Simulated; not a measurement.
A set of 12 reactions (redistribution), with CCSD(T)/CBS values in kJ/mol:

```tsv
reaction	ΔE
`C[NH][AlH][SiH3]` + `[OH][Al]([OH])[Br]` → `[SiH3][AlH][Br]` + `C[NH][Al]([OH])[OH]`	7.0
`N[SiH]([SiH3])[InH2]` + `C=C([SiH3])Br` → `C=[C]([SiH3])[InH2]` + `N[SiH]([SiH3])Br`	-129.8
`[OH][GeH]([Cl])[GeH3]` + `[CH3][Al]1[CH2][SiH2]1` → `[GeH3][Al]1[CH2][SiH2]1` + `[CH3][GeH]([OH])[Cl]`	-8.9
`O[SiH](F)CF` + `CC1(S)[SiH2]S1` → `FC[SiH](F)S` + `CC1(O)[SiH2]S1`	83.8
`O[SiH](F)CF` + `N[SiH](F)Br` → `FC[SiH2]F` + `N[Si](O)(F)Br`	5.7
`F[SiH](Cl)N[SiH3]` + `CO[SiH3]` → `F[SiH2]Cl` + `CO[SiH2]N[SiH3]`	9.0
`F[SiH](Cl)N[SiH3]` + `C[SiH2][CH2][GeH3]` → `C[SiH2]C[SiH3]` + `F[SiH](Cl)[NH][GeH3]`	32.2
`C[NH][AlH][SiH3]` + `F[SiH2]P` → `C[NH][AlH2]` + `F[SiH2]P[SiH3]`	-19.6
`F[SiH](Br)Br` + `C=C[SiH](F)C=C` → 2 `C=C[SiH](F)Br`	-14.6
`O[SiH](F)CF` + `[CH3][Ge]([CH3])([OH])[F]` → `C[SiH](O)CF` + `[CH3][Ge]([OH])([F])[F]`	70.9
`C=N[SiH](O)[SiH3]` + `C[SiH2]P` → `O[SiH]([SiH3])P` + `C=N[SiH2]C`	6.0
`O[SiH](F)CF` + `[OH][Ta]([OH])([OH])([F])[F]` → `FC[SiH](F)F` + `[OH][Ta]([OH])([OH])([OH])[F]`	7.5
```

Calculated with an electronic-structure code (gas phase, PBE0-D4/def2-TZVP geometries, no zero-point term in ΔE). CBS: MP2 limit from def2 TZ/QZ plus the TZ coupled-cluster correction, frozen cores. This one scheme is used for every species. DFT in def2-TZVPP. B3LYP here is the variant with VWN-RPA as its local correlation; programs differ in this. Elements past krypton have def2 core potentials. For Br, Ge, In, Ta outer-core shells are correlated without core-valence functions, which leaves a few kJ/mol of doubt a bond. Scalar relativity is left out up to krypton. Each species was taken in one conformer, which may not be the lowest.

(1) Give the mean, mean absolute and largest difference (level minus CCSD(T)/CBS, kJ/mol) for: PBE-D4, r2SCAN-D4, B3LYP-D4, B2PLYP, PBE, r2SCAN, PBE0, B3LYP, HF/def2-TZVPP, MP2/def2-TZVPP, CCSD/def2-TZVPP, CCSD(T)/def2-TZVPP, HF/CBS(def2), CCSD/CBS(def2). (An estimate is asked.)

The largest T1 diagnostic in the set is 0.018, for `[OH][Ta]([OH])([OH])([F])[F]` (customary mark 0.02).

CCSD(T)/CBS is a level of theory with its own doubt, and the functionals carry their triple-zeta basis error, so these figures describe this set and don't rank the functionals.

## Answers

(1) The program gave:
```
             level  mean  mean absolute  largest
            PBE-D4   0.8            7.4    -23.3
         r2SCAN-D4   0.0            4.8    -15.4
          B3LYP-D4   0.9            3.7     10.7
            B2PLYP   0.4            2.4      5.0
               PBE   0.8            7.8    -25.7
            r2SCAN   0.0            4.8    -15.8
              PBE0  -0.1            5.2    -17.7
             B3LYP   0.8            4.5     12.2
     HF/def2-TZVPP  -2.5            3.2    -11.9
    MP2/def2-TZVPP  -0.1            2.2      8.4
   CCSD/def2-TZVPP   0.1            1.3      4.0
CCSD(T)/def2-TZVPP   0.1            1.7      3.9
      HF/CBS(def2)  -2.5            3.3    -12.4
    CCSD/CBS(def2)  -0.1            0.8     -1.9
```

Wall-clock times of runs on species here (5 to 14 atoms): PBE-D4/def2-TZVPP single point (42 runs), 1.4 to 6 s each on 2 to 4 threads, plus one NVIDIA H100 GPU for one of the runs; PBE0-D4/def2-TZVPP single point (42 runs), 1.8 to 13 s each on 2 to 4 threads, plus one NVIDIA H100 GPU for one of the runs; B3LYP-D4/def2-TZVPP single point (42 runs), 2.3 to 12 s each on 2 to 4 threads, plus one NVIDIA H100 GPU for one of the runs; PBE0-D4/def2-TZVP relaxation (42 runs), 12 s to 2.7 min each on 2 to 4 threads, plus one NVIDIA H100 GPU for 4 of the runs; CCSD(T)/def2-TZVPP single point (42 runs), 2.3 s to 25 min each on 2 to 4 threads, plus one NVIDIA H100 GPU for 5 of the runs; PBE0-D4/def2-TZVP vibrational analysis (32 runs), 21 s to 3.7 min each on 2 to 4 threads, plus one NVIDIA H100 GPU for 2 of the runs. They ran on various AMD EPYC, Arm Neoverse and Intel Xeon processors (where recorded). Some hosts and some GPUs were shared, so the times are rough. The program was a development build.
